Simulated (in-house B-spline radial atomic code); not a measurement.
wB97X excitations of Bh⁷⁺

Method: wB97X. Computed with a B-spline radial code for spherical atoms: linear response of the closed shell [Rn] 5f14 with the functional's adiabatic kernel; scalar-relativistic (spin-free one-electron X2C), finite nucleus, no spin-orbit coupling, no double excitations, S, P, D and F terms only; shells from n = 4 respond. Only terms of natural parity with L up to 3 were computed.

Spin-orbit coupling is strong here, so these LS terms don't match observed levels.

Command:
```bash
python run_td.py task.json out
```
Settings (radii: box in bohr, nucleus in fm):
```
Z                        107
electrons                100
configuration            [Rn] 5f14
hamiltonian              x2c
method                   wb97x
box_radius               12.81
rms_radius               5.97332
intervals                68
```

Run time, properties included: 5 s on 1 thread of Intel(R) Xeon(R) 6975P-C (Granite Rapids), with other jobs on the host.

The lowest states, in the order of their Tamm-Dancoff energies; the method's threshold (minus the highest occupied level) is 127.89 eV. Labels give the largest channel, * marks a mixed state, and oscillator strengths are full-response dipole values. Semilocal kernels can invert the small singlet-triplet splittings of Rydberg terms. Energies in eV:

| state | full response | Tamm-Dancoff | oscillator strength |
| --- | --- | --- | --- |
| 5f → 6d 3P | 41.67 | 41.74 | - |
| 5f → 6d 3F | 42.44 | 42.47 | - |
| 5f → 6d 1F | 43.28 | 43.29 | - |
| 5f → 6d 1P | ? | ? | ? |
| 6p → 6d 3P | 46.84 | 46.90 | - |
| 6p → 6d 3F | 47.22 | 47.28 | - |
| 6p → 6d 1F | 48.94 | 48.99 | - |
| 5f → 7s 3F | 50.64 | 50.65 | - |
| 5f → 7s 1F | ? | ? | - |

(1) Where does 5f → 6d 1P lie?

(2) Where does 5f → 7s 1F lie?

(3) How large is the singlet-triplet splitting of 5f → 6d (F terms) in Tamm-Dancoff?

(4) What polarisabilities and dispersion coefficient does the method give?

Answers

(1) At 44.34 eV in full response, 44.49 eV in Tamm-Dancoff, oscillator strength 0.099.

(2) At 50.90 eV in full response, 50.92 eV in Tamm-Dancoff.

(3) 0.819 eV, from the unrounded values.

(4) Dipole 2.467 bohr³, quadrupole 2.854 bohr⁵, C6 12.78 hartree·bohr⁶ for two such species.
